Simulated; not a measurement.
**C3H8MgSn: where a starting geometry ends**

The starting geometry of this gas-phase singlet was optimised with GFN2-xTB.

```xyz
13

C     0.2014    0.5321   -0.3083
C    -1.2953    0.5174   -0.1633
C    -1.8611    0.0465    1.0603
Mg   -1.6726   -0.4615   -2.4081
Sn   -2.4559   -1.7328   -0.2491
H     0.6397   -0.3785    0.1036
H     0.5059    0.6380   -1.3569
H     0.6180    1.3759    0.2488
H    -1.8036    1.3569   -0.6433
H    -2.7280    0.5586    1.4484
H    -1.1573   -0.2568    1.8262
H    -3.9923   -0.9096   -0.6577
H    -1.1913    0.5100   -3.6358
```

Problem. Predict what becomes of its bonds when it is optimised with PBE0-D3(BJ)/def2-SVP.

Solution. A new bond forms, giving a structure with H9 bridging Mg4 and C2, H12 bridging Sn5 and Mg4, given below by its coordinates. Distances that change by over a tenth: Mg4–H9 (2.54 → 2.23 Å). Contacts that close: Mg4–H12 (2.94 → 2.03 Å).

The energy falls by 0.29 eV over 15 steps:

```
step  E − E(last) (eV)
   1             0.289
   3             0.113
   4             0.107
   6             0.096
   7             0.070
   9             0.025
  10             0.006
  12             0.001
  13             0.000
  15             0.000
```

Final geometry (Å):

```xyz
13

C     0.3327    0.4734   -0.1406
C    -1.1756    0.4086   -0.1994
C    -1.9218    0.1014    1.0212
Mg   -2.0990   -0.2093   -2.3548
Sn   -2.1597   -1.8451   -0.1155
H     0.7453   -0.4189    0.3557
H     0.7931    0.5286   -1.1390
H     0.6696    1.3543    0.4356
H    -1.6199    1.2658   -0.7503
H    -2.8596    0.6290    1.2112
H    -1.3337   -0.0857    1.9273
H    -3.5139   -0.9516   -1.1070
H    -2.0502    0.5455   -3.8795
```

Frequencies at the end are all real (lowest 87 cm⁻¹). Atoms past krypton carry core potentials, without spin–orbit terms. Run with an electronic-structure code, 2.8 min on 2 threads of Intel(R) Xeon(R) Processor @ 2.50GHz (Skylake/Cascade Lake) (shared host).
